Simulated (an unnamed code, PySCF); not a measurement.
M06-2X/6-311+G** against CCSD(T) for [Mg(Me)]+. Each level is taken at its own relaxed geometries (PySCF for M06-2X/6-311+G**; the unnamed code for the rest; where no basis is named, def2-TZVP; correlated levels with the program's default frozen cores; DFT functionals carry a dispersion term only where D3 is named; B3LYP without a tag has the VWN-RPA local term).

The structure compared is the lowest at CCSD(T) among those that both levels reach and that pass the checks made (modes over 15 cm⁻¹, clear bonding, no singlet with degenerate open orbitals and, where defined, T1 under 0.022 for singlets or 0.03 for open shells and <S²> within 0.1 of the pure value). Its geometry at CCSD(T):

```xyz
5

Mg    -1.3033    -0.7805    -1.0685
C      0.1606     0.0962     0.1316
H      0.6689    -0.7175     0.6517
H     -0.3578     0.7637     0.8221
H      0.8315     0.6382    -0.5369
```
Charge +1, spin multiplicity 1.

| quantity | M06-2X/6-311+G** | BLYP/6-31G* | B3LYP/6-31G* | HF/STO-3G | r2SCANh | CAM-B3LYP | CCSD(T) | M06-2X/6-311+G** − CCSD(T) |
|---|---|---|---|---|---|---|---|---|
| mean C–H bond of the singlet (Å) | 1.088 | 1.099 | 1.092 | 1.083 | 1.088 | 1.087 | 1.091 | -0.003 |
| mean C–Mg bond of the singlet (Å) | 2.077 | 2.119 | 2.097 | 1.929 | 2.060 | 2.055 | 2.086 | -0.009 |
| highest mode of the singlet (cm⁻¹) | 3210 | 3125 | 3201 | 3742 | 3193 | 3192 | 3173 | +37 |
| harmonic zero-point energy of the singlet (kcal/mol) | 21.94 | 21.43 | 22.00 | 26.93 | 21.80 | 21.92 | 21.68 | +0.26 |

Singlets are restricted at M06-2X/6-311+G**, CCSD(T). Singlets are unrestricted at BLYP/6-31G*, B3LYP/6-31G*, HF/STO-3G, r2SCANh, CAM-B3LYP. CCSD(T) started from a stationary point reached with r2SCANh/def2-TZVP. Only some starts were tried; other isomers or loose complexes may lie lower. Multiplicity 3 is left out (borderline bonding at CCSD(T)). Modes are matched by rank, not by symmetry. 

CCSD(T) is a level with limits of its own, so these are differences from it and not errors. Differences are taken before rounding.
CCSD(T): The log notes that the restricted HF determinant, a minimum among restricted ones, is lowered by spin polarisation, as is common in HF with low-lying triplets, stretched bonds or diradicals.
CCSD(T): Frozen core orbitals: 2, fewer than the noble-gas cores hold.
Bonds are judged by distance (1.2 times the sum of covalent radii, 1.32 for bridging hydrogen, 1.5 where pieces are held stiffly; atoms across a flat four-ring of two O, N, S or halogen bridges, and doubly bridged s-block atoms, are not joined).
